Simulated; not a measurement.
Consider the substitution at a C–Si bond: `C=C[SiH2][SiH2]Cl` + `C#CO` → `C#COC=C` + `[SiH3][SiH2]Cl`.

Calculated with an electronic-structure code (gas phase, PBE0-D4/def2-TZVP geometries, no zero-point term in ΔE). CCSD(T)/CBS is the MP2 limit (def2-TZVPP, def2-QZVPP) plus CCSD(T) − MP2 in def2-TZVPP, frozen cores. This one scheme is used for every species. Functionals use def2-TZVPP. B3LYP here is the variant with VWN-RPA as its local correlation; programs differ in this. Each species was taken in one conformer, which may not be the lowest.

`C=C[SiH2][SiH2]Cl`:

Z-matrix (Å, degrees):
```
Si
C 1 1.859
Si 1 2.342 2 109.4
H 1 1.490 2 109.5 3 -120.1
H 1 1.489 2 111.4 3 118.8
C 2 1.330 1 123.3 3 115.6
H 2 1.089 1 118.2 3 -62.8
Cl 3 2.070 1 107.7 2 55.0
H 3 1.486 1 113.2 2 173.6
H 3 1.485 1 112.2 2 -62.9
H 6 1.086 2 122.0 1 -178.6
H 6 1.086 2 121.9 1 1.5
```

`C#CO`:

```xyz
5

C    -0.977    0.389   -0.364
C    -0.005   -0.159    0.072
O     1.005   -0.815    0.565
H    -1.835    0.880   -0.752
H     1.813   -0.294    0.480
```

`C#COC=C`:

Cartesian coordinates in Å:
```
C 1.583 -0.414 -1.555
C 0.536 -0.679 -1.038
O -0.602 -1.009 -0.514
C -1.077 -0.258 0.546
C -0.469 0.781 1.085
H 2.511 -0.187 -2.022
H -2.029 -0.661 0.863
H -0.940 1.290 1.914
H 0.486 1.137 0.721
```

`[SiH3][SiH2]Cl`:

Cartesian coordinates in Å:
```
Si 1.014 -0.639 -0.128
Si -1.002 0.539 -0.009
Cl -0.992 1.697 1.700
H 1.030 -1.479 -1.356
H 1.151 -1.512 1.066
H 2.149 0.319 -0.174
H -1.180 1.448 -1.170
H -2.170 -0.373 0.069
```

| level | ΔE (kcal/mol) | difference from CCSD(T)/CBS |
| --- | --- | --- |
| ωB97M-V | 13.1 | -0.9 |
| B2PLYP | 12.3 | -1.7 |
| r2SCAN | 11.9 | -2.1 |
| B3LYP | 11.3 | -2.7 |
| CCSD/def2-TZVPP | 13.5 | -0.5 |
| CCSD(T)/def2-TZVPP | 13.4 | -0.6 |
| HF/def2-QZVPP | 12.3 | -1.7 |
| MP2/def2-QZVPP | 14.5 | 0.5 |
| SCS-MP2/def2-QZVPP | 13.8 | -0.2 |
| MP2/CBS(def2) | 14.8 | 0.8 |
| CCSD(T)/CBS | 14.0 | 0 |

Largest T1 diagnostic among the species: 0.013.

In def2-TZVPP, CCSD(T) changes the Hartree–Fock value by +1.0 kcal/mol (the triples alone add −0.1 kcal/mol) and MP2 changes it by +1.8 kcal/mol. From PBE to PBE0 (25 % exact exchange), in def2-TZVPP and without D4, ΔE moves by +1.0 kcal/mol.

CCSD(T)/CBS has its own doubt, a few kJ/mol and more with outer-core shells, so smaller differences from it don't rank the levels.

Wall times of runs on species here (5 to 12 atoms): PBE0-D4/def2-TZVPP single point (4 runs), 0.45 to 4.4 s each; B97M-V/def2-TZVPP single point (3 runs), 1.4 to 13 s each; MP2/def2-QZVPP single point (3 runs), 12 to 29 s each; PBE0-D4/def2-TZVP relaxation (4 runs), 3.5 to 55 s each; CCSD(T)/def2-TZVPP single point (4 runs), 2.7 s to 3.5 min each; PBE0-D4/def2-TZVP vibrational analysis (3 runs), 10 s to 3.5 min each. They ran on 2 to 4 threads of Arm Neoverse V1 or Arm Neoverse V2 (where recorded). Some hosts were shared, so the times are rough. The program was a development build.
